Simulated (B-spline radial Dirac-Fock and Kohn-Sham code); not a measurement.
What relativity does to the binding energies of Fm²⁺

System: Fm²⁺, [Rn] 5f12.

Both columns are ΔSCF binding energies of the configuration average from a radial finite-basis atomic code: non-relativistic Hartree-Fock with a point nucleus, and Dirac-Fock with a finite nucleus and the Coulomb interaction alone, averaged over the two j levels with weights 2j+1.

```
shell  Hartree-Fock (eV)  Dirac-Fock (eV)  shift (eV)  shift (%)
   1s           120118.7         142930.4   +22811.68     +18.99
   2s            21343.4          27748.6    +6405.20     +30.01
   2p            20681.4          22911.3    +2229.93     +10.78
   3s             5591.5           7265.8    +1674.27     +29.94
   3p             5262.7           5912.2     +649.52     +12.34
   3d             4654.6           4627.3      -27.35      -0.59
   4s             1511.5           1986.2     +474.71     +31.41
   4p             1354.0           1533.6     +179.61     +13.27
   4d             1061.0           1052.5       -8.53      -0.80
   5s              353.8            478.6     +124.82     +35.28
   5p              287.9            330.5      +42.60     +14.80
   5d              170.5            165.3       -5.16      -3.03
   5f              32.21            23.24       -8.97     -27.85
   6s              61.00            83.87      +22.87     +37.49
   6p              40.76            46.34       +5.57     +13.67
```

Relativity binds 1s, 2s, 2p, 3s, 3p, 4s, 4p, 5s, 5p, 6s, 6p more strongly, among those listed most of all 6s in relative terms, and 3d, 4d, 5d, 5f more weakly, because the contracted s and p shells screen the nucleus better.

Values without a named source are computed, but for edge energies of neutral atoms, which are taken from tables.
